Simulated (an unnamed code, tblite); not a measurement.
Removing an electron: MgMe(CCH) (C3H4Mg). The state is a singlet with charge 0. Geometry: PBE-D4/def2-TZVP. The unnamed code, gas phase; energy differences of separate SCF runs; the oxidised species was run as a doublet alone.

```xyz
8

Mg    0.006    0.000    0.008
C     1.706    0.460    1.123
H     2.594    0.573    0.481
H     1.935   -0.324    1.860
H     1.584    1.404    1.678
C    -1.652   -0.446   -1.084
C    -2.650   -0.716   -1.744
H    -3.523   -0.951   -2.322
```

The xTB rows come from tblite. Correlated methods freeze 4 core orbitals; core or outer-core shells of Mg are correlated, in sets that lack core-valence functions. HOMO above LUMO, or a gap near zero within one spin, warns that the state may not be the lowest or that an electron is smeared out.

| level | −HOMO (eV) | vertical IE (eV) | −LUMO (eV) | HOMO–LUMO gap (eV) | remarks |
| --- | --- | --- | --- | --- | --- |
| PBE-D4/def2-TZVP | 6.09 | 9.01 | 1.22 | 4.87 | gap within one spin near zero (+1 doublet) |
| r2SCAN-D4/def2-TZVP | 6.27 | 9.04 | 0.74 | 5.53 | gap within one spin near zero (+1 doublet) |
| MP2/def2-TZVPP | – | 9.63 | – | – | – |
| CCSD/def2-TZVPP | – | 9.50 | – | – | – |
| CCSD(T)/def2-TZVPP | – | 9.56 | – | – | – |

Q: Estimate the rows for GFN1-xTB, GFN2-xTB, HF/def2-TZVPP, PBE0-D4/def2-TZVP.

A: 
```csv
level,−HOMO (eV),vertical IE (eV),−LUMO (eV),HOMO–LUMO gap (eV)
GFN1-xTB,11.12,14.28,6.93,4.19
GFN2-xTB,9.31,12.63,6.58,2.73
HF/def2-TZVPP,–,8.38,–,–
PBE0-D4/def2-TZVP,7.29,9.30,0.56,6.72
```

  Raw xTB energy differences between charge states are shifted by several eV; the methods need an empirical correction for them.

Run times (inputs of 8 atoms), wall time on Arm Neoverse V1, for example: CCSD(T)/def2-TZVPP single point in the unnamed code (2 runs), 32 s to 7.7 min each on 4 threads. The times give a sense of scale. The hosts were shared with other jobs. The unnamed code was a development build.
